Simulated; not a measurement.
All-electron atom: Rg I in [Rn] 5f14 6d10 7s0.5 7p0.5 (fractional occupations, a model configuration). Calculated with a radial shooting solver on a logarithmic mesh with Libxc functionals: Dirac Kohn-Sham, PBE, spin-unpolarised, spherical densities, point nucleus; open shells are shared between the two j in proportion to 2j + 1. Some entries of the table are withheld. Estimate them.

| orbital | occ. | eigenvalue (hartree) | r(max) (bohr) |
|---|---|---|---|
| 1s1/2 | 2 | -6914.869 | 0.005326 |
| 2s1/2 | 2 | -1398.840 | 0.03499 |
| 2p1/2 | 2 | -1353.985 | 0.02306 |
| 2p3/2 | 4 | -973.3987 | 0.03496 |
| 3s1/2 | 2 | -373.2394 | 0.1009 |
| 3p1/2 | 2 | -353.4753 | 0.09212 |
| 3p3/2 | 4 | -261.6051 | 0.1152 |
| 3d3/2 | 4 | -233.9451 | 0.08714 |
| 3d5/2 | 6 | -218.1730 | 0.09277 |
| 4s1/2 | 2 | -105.7853 | 0.2237 |
| 4p1/2 | 2 | -96.54905 | 0.2186 |
| 4p3/2 | 4 | -70.48405 | 0.2609 |
| 4d3/2 | 4 | -57.07845 | 0.2469 |
| 4d5/2 | 6 | -52.85729 | 0.2578 |
| 4f5/2 | 6 | -35.25333 | 0.2110 |
| 4f7/2 | 8 | -34.01693 | 0.2156 |
| 5s1/2 | 2 | -26.99827 | 0.4465 |
| 5p1/2 | 2 | -22.98383 | 0.4522 |
| 5p3/2 | 4 | -15.59322 | 0.5321 |
| 5d3/2 | 4 | -10.01983 | 0.5509 |
| 5d5/2 | 6 | -8.97552 | 0.5735 |
| 6s1/2 | 2 | -4.68645 | (1) |
| 6p1/2 | 2 | (2) | 0.9403 |
| 5f5/2 | 6 | -2.44840 | 0.6213 |
| 5f7/2 | 8 | -2.23470 | 0.6340 |
| 6p3/2 | 4 | (3) | 1.140 |
| 7s1/2 | 0.5 | -0.35076 | 2.134 |
| 6d3/2 | 4 | -0.34299 | 1.396 |
| 6d5/2 | 6 | -0.24163 | 1.490 |
| 7p1/2 | 0.166667 | -0.11565 | 2.645 |
| 7p3/2 | 0.333333 | -0.04265 | 3.904 |

Answer. 
(1) 6s1/2 r(max) (bohr): 0.8905
(2) 6p1/2 eigenvalue (hartree): -3.29088
(3) 6p3/2 eigenvalue (hartree): -1.81402

The calculation behind this took 0.34 s of wall time on one thread (processor not recorded).
